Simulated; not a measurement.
Pd+, 45 electrons, occupied as [Ar] 3d10 4s2 4p5 4d9 5d1 (not the ground configuration).

All-electron calculation, scalar-relativistic Kohn-Sham, PBEsol, spin-polarised, spherical densities, point nucleus; open shells are filled with parallel spins first (spin-orbit coupling, left out, can overturn this in heavy ions). Program: a radial shooting solver on a logarithmic mesh with Libxc functionals.

Energy parts (hartree):
total: -5040.78035
kinetic: 5228.26795
electron-nucleus: -12149.27462
Hartree: 2020.83439
exchange-correlation: -140.60808

Orbitals (lengths in bohr, moments of r in powers of bohr; r(90%) holds 90 % of the orbital's charge):
| orbital | occ. | eigenvalue (hartree) | <r^2> | r(90%) | <r^4> |
|---|---|---|---|---|---|
| 1s up | 1 | -888.4758 | 0.001372 | 0.0572 | 4.889e-06 |
| 1s down | 1 | -888.4672 | 0.001372 | 0.0572 | 4.889e-06 |
| 2s up | 1 | -130.4438 | 0.02258 | 0.214 | 0.0008761 |
| 2s down | 1 | -130.4310 | 0.02258 | 0.214 | 0.0008760 |
| 2p up | 3 | -117.0630 | 0.01778 | 0.196 | 0.0006275 |
| 2p down | 3 | -117.0492 | 0.01778 | 0.196 | 0.0006275 |
| 3s up | 1 | -24.19514 | 0.1648 | 0.559 | 0.04171 |
| 3s down | 1 | -24.18201 | 0.1647 | 0.559 | 0.04165 |
| 3p up | 3 | -19.79716 | 0.1668 | 0.571 | 0.04484 |
| 3p down | 3 | -19.78241 | 0.1667 | 0.570 | 0.04474 |
| 3d up | 5 | -12.80453 | 0.1527 | 0.567 | 0.04393 |
| 3d down | 5 | -12.78728 | 0.1525 | 0.567 | 0.04375 |
| 4s up | 1 | -3.95113 | 0.9985 | 1.36 | 1.497 |
| 4s down | 1 | -3.88140 | 1.001 | 1.37 | 1.508 |
| 4p up | 3 | -2.68202 | 1.208 | 1.52 | 2.289 |
| 4p down | 2 | -2.61447 | 1.215 | 1.52 | 2.327 |
| 4d up | 5 | -0.87171 | 2.169 | 2.12 | 8.914 |
| 4d down | 4 | -0.81645 | 2.244 | 2.16 | 9.674 |
| 5d up | 1 | -0.15858 | 36.91 | 8.33 | 2046 |

The highest occupied level is 5d up at -4.315 eV. Summed over all electrons, <r^2> = 67.79 bohr^2, which gives a Langevin (diamagnetic) susceptibility term of -53.7 x 10^-6 cm^3/mol. Spin moment in Bohr magnetons: 3.

Time and hardware: the calculation behind this took 0.24 s on one thread (processor not recorded).
